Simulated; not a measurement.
Neutral astatine, 85 electrons, occupied as [Hg] 6p3 6d2 (not the ground configuration). Calculated with a radial shooting solver on a logarithmic mesh with Libxc functionals: scalar-relativistic Kohn-Sham, SCAN, spin-polarised, spherical densities, finite nucleus; open shells are filled with parallel spins first (spin-orbit coupling, left out, can overturn this in heavy ions); meta-GGA in the generalised Kohn-Sham scheme; Fermi nuclear charge, rms radius 5.5391 fm.

Radial electron density D(r) = 4 pi r^2 rho(r):

```
   r/bohr * D(r) (the largest magnitude, 160, reaches the edge; | marks zero)
 0.001141 |     *
 0.001583 |        *
 0.002198 |             *
 0.003051 |                    *
 0.004236 |                           *
  0.00588 |                                  *
 0.008162 |                                       *
  0.01133 |                                        *
  0.01573 |                                     *
  0.02184 |                                    *
  0.03031 |                                            *
  0.04208 |                                                      *
  0.05841 |                                                    *
  0.08109 |                                           *
   0.1126 |                                                 *
   0.1563 |                                                *
   0.2169 |                               *
   0.3011 |                                  *
    0.418 |                             *
   0.5803 |             *
   0.8056 |         *
    1.118 |     *
    1.552 |  *
    2.155 |*
    2.992 |*
    4.153 *
    5.765 *
    8.003 *
    11.11 *
    15.42 *
```

D(r) has 4 maxima, at r = 0.00997, 0.0471, 0.131, 0.334 bohr, and minima at 0.0195, 0.0837, 0.237 bohr, inside which lie 1.86, 10.92, 30.09 electrons.

The calculation behind this took 0.54 s of wall time on one thread (processor not recorded).
